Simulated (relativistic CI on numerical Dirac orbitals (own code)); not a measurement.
Calculated levels, Po58+

These numbers are calculated, not measured: Dirac-Coulomb-Breit CI, separate exchange-only KLI orbitals for each configuration, model QED (radiative potential, 1s self-energy scaled to tabulated hydrogen-like ionisation energies), unscaled Slater integrals (own radial code, finite nucleus).

Configurations in the expansion (outside the closed core [Ne]): 3s²3p⁶3d⁸, 3s²3p⁵3d⁹, 3s²3p⁴3d¹⁰, 3s3p⁶3d⁹, 3p⁶3d¹⁰, 3s3p⁵3d¹⁰, 3s²3p⁶3d⁷4s, 3s²3p⁶3d⁷4p, 3s²3p⁴3d⁹4s, 3s²3p⁶3d⁷4d, 3s²3p⁴3d⁹4p, 3s²3p⁵3d⁸4s, 3s²3p⁶3d⁷4f, 3s²3p⁴3d⁹4d, 3s3p⁵3d⁹4s, 3s²3p⁵3d⁸4p. Levels of other configurations are missing.

```
No.  Configuration  Term  J  E (10³ cm⁻¹)    %        jj configuration (%)
 41      3d⁷(4F)4s    ⁵F  4       19396.8   73     3d3/2^3 3d5/2^4 4s (99)
 42      3d⁷(4F)4s    ³F  3       19418.8   46     3d3/2^3 3d5/2^4 4s (99)
 43      3d⁷(4F)4s    ⁵F  5       19457.8   38     3d3/2^3 3d5/2^4 4s (99)
 44      3d⁷(4F)4s    ³F  4       19479.7   37     3d3/2^3 3d5/2^4 4s (99)
 45      3d⁷(2P)4p   ³P°  1       19496.3   30          3d5/2^3 4p1/2 (99)
 46      3d⁷(2P)4p   ³D°  2       19503.3   29          3d5/2^3 4p1/2 (99)
 47      3d⁷(2D)4s    ³D  1       19503.4   27     3d3/2^3 3d5/2^4 4s (99)
 48      3d⁷(4P)4s    ⁵P  2       19503.8   33    3d3/2^3 3d5/2^4 4s (100)
 49      3d⁷(4P)4s    ⁵P  3       19514.5   55     3d3/2^3 3d5/2^4 4s (99)
 50      3d⁷(2H)4s    ³H  6       19538.2  100    3d3/2^3 3d5/2^4 4s (100)
 51      3d⁷(2P)4s    ³P  1       19538.4   47    3d3/2^3 3d5/2^4 4s (100)
 52      3d⁷(4P)4s    ³P  2       19549.0   48     3d3/2^3 3d5/2^4 4s (99)
 53      3d⁷(2P)4s    ³P  0       19553.1  100    3d3/2^3 3d5/2^4 4s (100)
 54      3d⁷(2H)4s    ¹H  5       19557.3   59    3d3/2^3 3d5/2^4 4s (100)
 55      3d⁷(2D)4p   ³P°  2       19566.0   28          3d5/2^3 4p1/2 (98)
 56      3d⁷(2D)4p   ³F°  3       19576.4   27          3d5/2^3 4p1/2 (98)
 57      3d⁷(2F)4s    ³F  4       19618.9   60     3d3/2^3 3d5/2^4 4s (99)
 58      3d⁷(2F)4s    ³F  3       19624.6   42     3d3/2^3 3d5/2^4 4s (99)
 59      3d⁷(2F)4s    ¹F  3       19660.4   38     3d3/2^3 3d5/2^4 4s (99)
 60      3d⁷(2F)4s    ³F  2       19662.4   60     3d3/2^3 3d5/2^4 4s (99)
 61      3d⁷(2D)4s    ³D  1       19833.4   89     3d3/2^3 3d5/2^4 4s (99)
 62      3d⁷(2D)4s    ³D  2       19843.4   53     3d3/2^3 3d5/2^4 4s (99)
 63      3d⁷(4F)4p   ⁵F°  3       20359.6   32  3d3/2^3 3d5/2^4 4p1/2 (99)
 64      3d⁷(4F)4p   ⁵G°  4       20365.3   37  3d3/2^3 3d5/2^4 4p1/2 (99)
 65      3d⁷(2H)4p   ³I°  5       20424.2   28  3d3/2^3 3d5/2^4 4p1/2 (99)
 66      3d⁷(4F)4p   ⁵D°  4       20431.6   24  3d3/2^3 3d5/2^4 4p1/2 (99)
 67      3d⁷(4F)4s    ⁵F  3       20455.7   44     3d3/2^2 3d5/2^5 4s (99)
 68      3d⁷(2D)4p   ³F°  2       20459.5   29  3d3/2^3 3d5/2^4 4p1/2 (99)
 69      3d⁷(2D)4p   ³D°  1       20459.8   38  3d3/2^3 3d5/2^4 4p1/2 (99)
 70      3d⁷(4F)4s    ⁵F  2       20461.5   52     3d3/2^2 3d5/2^5 4s (99)
```

Energies count from the lowest computed level; ° marks odd parity. Percentages are summed over parent terms; the parents shown are those of the largest component, closed shells are left out there. Filled j subshells are mostly left out of the jj labels.

The mean weight of the leading LS term, summed over parents, in these 30 levels is 47 %, and that of the leading jj configuration (from the same eigenvectors) 99 %, so the LS labels are nominal.

At this charge energies of transitions that change n are usually good to better than 1 %, and those within a shell (Δn = 0) to a few per cent.

LS names give the leading component of a level, which can be under half, so a name can repeat, a term be missing and a line seem to break the LS rules.

The run behind this needed 1.9 s of wall time on one thread (processor not recorded).
